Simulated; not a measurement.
Reactions of BH₅OSiZn, SMILES `O[SiH2][BH][ZnH]`.

Isolated molecules relaxed with PBE0-D4/def2-TZVP; ΔE leaves out vibrations. CCSD(T)/CBS is the MP2 limit (def2-TZVPP, def2-QZVPP) plus CCSD(T) − MP2 in def2-TZVPP, frozen cores. This one scheme is used for every species. Functionals use def2-TZVPP. B3LYP here is the variant with VWN-RPA as its local correlation; programs differ in this. For Ge outer-core shells are correlated without core-valence functions, which leaves a few kJ/mol of doubt a bond. Scalar relativity is left out up to krypton. Each species was taken in one conformer, which may not be the lowest. Close contacts that the SMILES don't draw, and that count in the energies: H···B 1.34 Å in `BB[SiH2]O`.

```
                                                     reaction  B2PLYP (kJ/mol)  MP2/CBS(def2) (kJ/mol)  B3LYP-D4 (kJ/mol)  CCSD(T)/CBS(def2) (kJ/mol)
  `O[SiH2][BH][ZnH]` + silanol → `O[SiH2]BO[SiH3]` + `[ZnH2]`             -144                    -137               -145                        -135
       `O[SiH2][BH][ZnH]` + `OCF` → `FC[O][ZnH]` + `B[SiH2]O`              -74                     -74                -68                         -71
          `O[SiH2][BH][ZnH]` + CH₄ → `C[SiH2][BH][ZnH]` + H₂O              105                      97                102                          96
    `O[SiH2][BH][ZnH]` + acetylene → `C#C[BH][ZnH]` + silanol              -79                     -75                -78                         -68
            `O[SiH2][BH][ZnH]` + NH₃ → `NB[SiH2]O` + `[ZnH2]`             -156                    -149               -156                        -145
              `O[SiH2][BH][ZnH]` + H₂ → `[ZnH2]` + `B[SiH2]O`              -27                     -16                -23                         -18
   `O[SiH2][BH][ZnH]` + GeH₄ → `O[SiH2][BH][GeH3]` + `[ZnH2]`               -2                      -4                 -5                          -4
           `O[SiH2][BH][ZnH]` + HCl → `Cl[BH][ZnH]` + silanol             -111                    -113               -104                        -104
`O[SiH2][BH][ZnH]` + `C[SiH3]` → `C[SiH2][BH][ZnH]` + silanol                8                       6                  8                           7
            `O[SiH2][BH][ZnH]` + BH₃ → `BB[SiH2]O` + `[ZnH2]`              -32                     -51                -30                         -39
```

Largest T1 diagnostic: 0.016, for `[ZnH2]`.

Wall-clock times of runs on species here (2 to 12 atoms): PBE0-D4/def2-TZVPP single point (22 runs), 0.05 to 4 s each; B3LYP-D4/def2-TZVPP single point (22 runs), 0.1 to 7 s each; CCSD(T)/def2-TZVPP single point (16 runs), 0.1 s to 3.8 min each; PBE0-D4/def2-TZVP relaxation (22 runs), 0.15 to 65 s each; MP2/def2-QZVPP single point (7 runs), 4.3 to 30 s each; PBE0-D4/def2-TZVP vibrational analysis (18 runs), 0.15 s to 2.2 min each. They ran on 2 to 4 threads of various AMD EPYC and Arm Neoverse processors (where recorded). Some hosts were shared with other jobs. The program was a development build.
